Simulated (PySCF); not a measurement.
I2Pb, charge +1, doublet, at a GFN2-xTB geometry (such geometries of metal compounds can be far from the true shape) (a state made from the parent by changing its charge; the spin is typed, not shown lowest) (core potentials on I, Pb).

PySCF was given this input:
```python
from pyscf import gto, scf, dft

mol = gto.Mole()
mol.atom = '''
    Pb   -0.01084049   -0.00932550    1.23050916
    I     0.87526343   -1.53023929   -0.95591802
    I    -0.85849135    1.54466741   -0.94788860
'''
mol.basis = 'def2-qzvp'
mol.ecp = {'I': 'def2-qzvp', 'Pb': 'def2-qzvp'}
mol.charge = 1
mol.spin = 1
mol.verbose = 5
mol.build()

mf = dft.UKS(mol)
mf.xc = 'r2scan'
mf = mf.density_fit(auxbasis='def2-universal-jkfit')
mf.kernel()
```

Q: What <S^2> does DF-R2SCAN/def2-QZVP in PySCF give?

A: 0.757

Q: Give the nuclear repulsion energy at the level DF-R2SCAN/def2-QZVP.

A: 301.0706 Eh

Q: What is the computed HOMO energy (DF-R2SCAN/def2-QZVP)?

A: -11.62 eV

These values belong to the state on which the SCF converged, which isn't shown to be the lowest.

Q: Roughly what does it cost on one core?

A: roughly 100 core-seconds.
